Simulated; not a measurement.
Reactions of C2H6AlClS, SMILES `C[S][Al]([CH3])[Cl]`.

Gas-phase electronic energies from the program, PBE0-D4/def2-TZVP geometries. CBS: MP2 limit from def2 TZ/QZ plus the TZ coupled-cluster correction, frozen cores. This one scheme is used for every species, atoms too. DFT in def2-TZVPP. Open shells (•) are unrestricted, without spin–orbit coupling. Spin–orbit coupling would lower the free atoms: a little for Al, C, Cl, S. For Ge outer-core shells are correlated without core-valence functions, so the limit isn't a true one: a few kJ/mol of doubt a bond, and 10 to 20 or more in all where bonds break to atoms. Scalar relativity is left out up to krypton. Each species was taken in one conformer, which may not be the lowest.

```
                                                                                reaction  r2SCAN-D4 (kJ/mol)  HF/CBS(def2) (kJ/mol)  CCSD(T)/CBS(def2) (kJ/mol)
          `C[S][Al]([CH3])[Cl]` + `O=C/C=C\O` → `[CH3][Al-]1([Cl])[O]C=CC=[O+]1` + CH₃SH                -151                   -189                        -151
                                     `C[S][Al]([CH3])[Cl]` + H₂ → `[CH3][AlH][S]C` + HCl                 160                    144                         155
                             `C[S][Al]([CH3])[Cl]` + H₂S → `[CH3][Al]([SH])[Cl]` + CH₃SH                  -6                    -12                          -5
                             `C[S][Al]([CH3])[Cl]` + HCl → `[CH3][Al]([Cl])[Cl]` + CH₃SH                 -53                    -71                         -52
`C[S][Al]([CH3])[Cl]` + `[CH3][GeH]([F])[Cl]` → `C[S][AlH][Cl]` + `C[CH2][GeH]([F])[Cl]`                  65                     54                          59
                                    `C[S][Al]([CH3])[Cl]` → Al• + 2 C• + Cl• + 6 H• + S•                3967                   2985                        3946
                                `C[S][Al]([CH3])[Cl]` + H–F → `C[S][Al]([CH3])[F]` + HCl                 -16                    -21                         -13
             `C[S][Al]([CH3])[Cl]` + `[OH][AlH][SH]` → `C[S][AlH][OH]` + `C[S][AlH][Cl]`                  73                     65                          71
                                `C[S][Al]([CH3])[Cl]` + HCl → `C[S][Al]([Cl])[Cl]` + CH₄                -160                   -171                        -157
                             `C[S][Al]([CH3])[Cl]` → `C[S][AlH][Cl]` + `[CH2]` (triplet)                 468                    332                         487
```

Largest T1 diagnostic: 0.018, for `O=C/C=C\O`.

Wall-clock times of runs on species here (2 to 14 atoms): PBE0-D4/def2-TZVPP single point (20 runs), 0.05 to 17 s each on 2 to 4 threads, plus one NVIDIA H100 GPU for one of the runs; r2SCAN-D4/def2-TZVPP single point (20 runs), 0.2 to 17 s each on 2 to 4 threads, plus one NVIDIA H100 GPU for one of the runs; CCSD(T)/def2-TZVPP single point (20 runs), 0.1 s to 3.5 min each on 2 to 4 threads, plus one NVIDIA H100 GPU for 2 of the runs; PBE0-D4/def2-TZVP vibrational analysis (19 runs), 0.15 s to 4.3 min each on 2 to 4 threads, plus one NVIDIA H100 GPU for one of the runs. They ran on various AMD EPYC, Arm Neoverse and Intel Xeon processors (where recorded). Some hosts and some GPUs were shared, and the program was a development build.
